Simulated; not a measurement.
Q: Coherent X-ray form factor from a spherical all-electron density. Calculated with a radial shooting solver on a logarithmic mesh with Libxc functionals: Dirac Kohn-Sham, PBE, spin-unpolarised, spherical densities, point nucleus.

sin(theta)/lambda (1/angstrom),f0 (electrons)
0.05,95.116
0.1,92.613
0.15,88.879
0.2,84.410
0.25,79.669
0.3,75.004
0.4,66.616
0.5,59.733
0.6,54.099
0.8,45.351
1,38.817
1.25,32.560
1.5,27.538
2,20.040

The species is in the configuration that NIST lists as its ground one. Which atom or ion scatters so?

A: The einsteinium ion Es3+, [Rn] 5f10. Extrapolating in s^2 from the first two rows gives f0(0) = 96.0, near the electron count 96; among species with that count, the fall with angle is slower the higher Z, and the table is that of Z = 99; from so few rows the species is fixed only to a neighbour or two.

The run behind this took 0.24 s of wall time on one thread (processor not recorded).
